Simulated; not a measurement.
## Cost against result

The pair of SiH4 (SMILES [SiH4], atoms 1–5) and CS2 (SMILES S=C=S, atoms 6–8), both closed shells, in one local arrangement (a lower one may exist), relaxed at PBE0-D4/def2-TZVP:

```
8
angstrom
Si -0.0127 -0.1462 -1.4247
H -1.1453 0.5177 -0.7318
H 1.0505 0.8498 -1.7108
H -0.4928 -0.7318 -2.7029
H 0.5328 -1.2253 -0.5635
S -1.0711 -0.7811 2.7602
C 0.0228 0.2459 2.3821
S 1.1159 1.2709 1.9914
```

Interaction energies are counterpoise-corrected; the time is that of the whole pair.

Program: an electronic-structure code. Basis: as named in each row. Cores are frozen in the correlated methods. B3LYP uses VWN-RPA correlation. Extrapolation: Hartree–Fock as exp(−7.88 √X), correlation as X^−2.97.

Times are rough, for one single point on 4 threads of a shared host (Arm Neoverse V1).

The estimate by CCSD(T) at an estimated basis limit (MP2 extrapolated from triple and quadruple zeta, plus CCSD(T) − MP2 in triple zeta) is -0.071 eV.

```tsv
method	basis	time (s)	interaction energy (eV)	method less estimate
HF	STO-3G	under 1	0.047	0.118
PBE-D4	STO-3G	under 1	-0.037	0.034
SPW92	def2-SVP	under 1	-0.084	-0.014
PBE-D4	def2-SVP	under 1	-0.067	0.004
B3LYP-D4	6-31G	under 1	-0.052	0.019
PBE0-D4	def2-SVP	under 1	-0.069	0.002
CCSD(T)	def2-SVP	1	-0.005	0.066
PBE-D4	def2-TZVPPD	2	-0.075	-0.004
revPBE-D4	def2-TZVPPD	2	-0.057	0.014
BLYP-D4	def2-TZVPPD	2	-0.062	0.009
HSE06-D4	def2-TZVPPD	3	-0.071	0.000
PBE0-D4	def2-TZVPPD	3	-0.072	-0.001
B3LYP-D4	def2-TZVPPD	3	-0.069	0.002
wB97M-V	def2-SVP	3	-0.065	0.006
r2SCAN-D4	def2-TZVPPD	5	-0.059	0.012
B2PLYP	def2-TZVPPD	6	-0.008	0.063
wB97X-V	def2-TZVPPD	7	-0.066	0.005
B97M-V	def2-TZVPPD	8	-0.061	0.010
wB97M-V	def2-TZVPPD	8	-0.068	0.002
MP2	def2-QZVPPD	16	-0.081	-0.010
CCSD(T)	def2-TZVPPD	83	-0.055	0.016
```

T1 diagnostic: at most 0.021.
